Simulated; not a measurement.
The radon ion Rn3+, configuration [Xe] 4f13.5 5d10 6s2 6p3.5 (fractional occupations, a model configuration). Calculated with a radial shooting solver on a logarithmic mesh with Libxc functionals: scalar-relativistic Kohn-Sham, PBE, spin-polarised, spherical densities, point nucleus; open shells are filled with parallel spins first (spin-orbit coupling, left out, can overturn this in heavy ions).

Unscreened Slater integrals over Kohn-Sham orbitals (cm^-1). They are taken over the spin-up orbitals.

integral    value
F0(6p,6p)   93271
F2(6p,6p)   51538
F0(6p,6s)  101110
G1(6p,6s)   64211
F0(6p,5d)  113170
F2(6p,5d)   38077
G1(6p,5d)   12794
G3(6p,5d)   11714
F0(6s,6s)  112530
F0(6s,5d)  132270
G2(6s,5d)   24992
F0(5d,5d)  187320
F2(5d,5d)   99052
F4(5d,5d)   66951

Derived for the open shells (J is the average intra-shell exchange parameter used in DFT+U). 6p: J = F2/5 = 10310 cm^-1.

The run behind this took 0.43 s of wall time on one thread (processor not recorded).
